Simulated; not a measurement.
Values are calculated unless marked as measured or tabulated.
Np I, configuration [Rn] 5f4 6d1 7s2.

Code: a radial shooting solver on a logarithmic mesh with Libxc functionals. Model: Dirac Kohn-Sham, LDA (Slater exchange, Perdew-Wang correlation), spin-unpolarised, spherical densities, finite nucleus; open shells are shared between the two j in proportion to 2j + 1; Fermi nuclear charge, rms radius 5.7436 fm.

Energy parts (eV):
| part | energy |
|---|---|
| total | -784930.09 |
| kinetic | 965112.24 |
| electron-nucleus | -2029569.37 |
| Hartree | 292414.19 |
| exchange-correlation | -12887.15 |

Orbitals (lengths in bohr, moments of r in powers of bohr; <r^-3> diverges for s and p1/2):
orbital     occ.  eigenvalue (eV)      <r^2>       <r^4>  <r^-3>   <1/r>  small-component weight
1s1/2          2        -118648.5  0.0002545   1.857e-07       -   124.7                1.30e-01
2s1/2          2        -22254.74   0.003741  0.00002505       -   31.62                3.08e-02
2p1/2          2        -21497.73   0.002567  0.00001424       -   31.62                3.10e-02
2p3/2          4        -17463.32   0.003730  0.00002736   36730   23.07                2.61e-02
3s1/2          2        -5638.499    0.02420   0.0008906       -   11.50                1.06e-02
3p1/2          2        -5287.660    0.02169   0.0007518       -   11.42                1.06e-02
3p3/2          4        -4355.641    0.02780    0.001210    9149   9.154                9.12e-03
3d3/2          4        -3790.665    0.02082   0.0007632    1631   9.061                9.02e-03
3d5/2          6        -3602.469    0.02245   0.0008741    1247   8.609                8.66e-03
4s1/2          2        -1445.807     0.1120     0.01800       -   4.933                3.86e-03
4p1/2          2        -1286.133     0.1114     0.01823       -   4.828                3.77e-03
4p3/2          4        -1041.548     0.1389     0.02810    2427   4.046                3.20e-03
4d3/2          4        -784.7304     0.1378     0.02929   407.1   3.870                3.00e-03
4d5/2          6        -739.8652     0.1465     0.03299   302.7   3.710                2.86e-03
4f5/2          6        -401.8350     0.1392     0.03451   75.23   3.449                2.52e-03
4f7/2          8        -390.0302     0.1435     0.03655   70.31   3.389                2.47e-03
5s1/2          2        -323.9656     0.4775      0.3198       -   2.201                1.26e-03
5p1/2          2        -261.1044     0.5171      0.3817       -   2.091                1.17e-03
5p3/2          4        -202.0380     0.6452      0.5951   583.8   1.799                9.70e-04
5d3/2          4        -109.4313     0.8139       1.001   81.20   1.577                7.75e-04
5d5/2          6        -100.6454     0.8690       1.143   59.47   1.516                7.31e-04
6s1/2          2         -49.8014      2.314       7.702       -  0.9285                3.08e-04
6p1/2          2         -31.4482      2.910       12.64       -  0.8221                2.46e-04
6p3/2          4         -21.7770      3.886       22.93   90.84  0.6969                1.85e-04
5f5/2    1.71429          -4.8527      2.432       14.56   6.545  0.9716                3.27e-04
7s1/2          2          -4.4701      17.86       494.9       -  0.3162                3.78e-05
5f7/2    2.28571          -3.8859      2.638       18.01   5.903  0.9421                3.10e-04
6d3/2        0.4          -2.7579      11.52       263.0   5.112  0.4211                6.60e-05
6d5/2        0.6          -2.2349      13.36       359.7   3.395  0.3920                5.68e-05
7p1/2          0          -1.7043      31.55        1645       -  0.2375                2.02e-05
7p3/2          0          -1.0752      43.95        3232   5.803  0.2003                1.45e-05

The highest occupied level is 6d5/2 at -2.235 eV. For comparison, the ionisation energy in NIST's Atomic Spectra Database is 6.266 eV (measured). In exact Kohn-Sham theory the highest level is minus the ionisation energy, but local and semilocal functionals leave it too shallow, through self-interaction and a potential that decays too fast; potentials with the right tail come closer. Summed over all electrons, <r^2> = 102.4 bohr^2, which gives a Langevin (diamagnetic) susceptibility term of -81.1 x 10^-6 cm^3/mol.

Beside tabulated values, note that spin-unpolarised runs miss the spin-polarisation part of the exchange energy of open shells.

Time and hardware: the calculation behind this took 0.22 s of wall time on one thread (processor not recorded).
